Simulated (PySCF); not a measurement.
A GIAO shielding run with PySCF 2.14.0 with density-fitted response routines (density fitting, non-relativistic, gas phase) on SMILES CO/C([SiH3])=C\C(=O)Cl, C4H7ClO2Si:

```
$ OMP_NUM_THREADS=1 python probes_run.py task.json out

{"job": {"kind": "nmr", "xc": "PBE0", "basis": "pcSseg-1"}, "charge": 0, "multiplicity": 1}
C      0.517248     2.066361     0.176634
O      0.902294     0.800409    -0.352122
C      0.253361    -0.342511    -0.226098
Si     1.319982    -1.597736    -1.203058
C     -0.897876    -0.723330     0.391231
C     -1.875568    -0.010475     1.156473
O     -1.968388     1.132379     1.500308
Cl    -3.186269    -1.125185     1.661417
H      0.395892     2.747504    -0.667713
H     -0.400253     2.025437     0.755431
H      1.339263     2.417266     0.802990
H      1.330933    -1.144988    -2.591919
H      0.727919    -2.926478    -1.074946
H      2.662080    -1.537686    -0.631215
H     -1.125033    -1.772977     0.280676
```

Hardware: 1 thread of an Arm Neoverse N1, shared host. The job also computes population analyses, field gradients.

Problem. How large is the calculation?

Solution. 78 electrons, 185 basis functions and 1006 auxiliary functions.

Problem. How long does it take?

Solution. 52 s of wall time, with 15 SCF cycles and 5 response iterations. Times on a shared host scatter by some tens of per cent.
